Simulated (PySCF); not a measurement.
Working out the ionisation energy of Rn

Rn [Rn] (1S) → Rn⁺ [Xe] 4f14 5d10 6s2 6p5 (2P). Computed with PySCF 2.14 in aug-cc-pwCVTZ-DK3 with one added diffuse shell each of s, d, f type (12s10p9d6f1g, 138 functions), with scalar relativity by spin-free X2C-1e. Frozen: [Kr] 4d10 4f14. Energies in hartree (1 hartree = 27.21139 eV):

```tsv
part	Rn (lower)	Rn⁺ (upper)
UHF	-23553.179498	-23552.784567
MP2 opposite-spin	-0.536781	-0.514041
MP2 same-spin	-0.294775	-0.281311
```

Q: What does Hartree-Fock give?

A: (-23552.784567) − (-23553.179498) = 0.394931 hartree = 10.747 eV.

Q: What do MP2 and SCS-MP2 (6/5 opposite-spin, 1/3 same-spin) give?

A: The opposite-spin parts differ by 0.619 eV and the same-spin parts by 0.366 eV. MP2: 10.747 + (0.619) + (0.366) = 11.732 eV. SCS-MP2: 10.747 + 1.2 × (0.619) + (0.366)/3 = 11.612 eV.

A first-order spin-orbit estimate adds -1.121 eV to MP2 (valence and next inner shell), giving 10.611 eV against 10.748 eV (measured; NIST Atomic Spectra Database, ionization energies).

What remains against the reference includes basis incompleteness, the frozen core and correlation beyond second order.
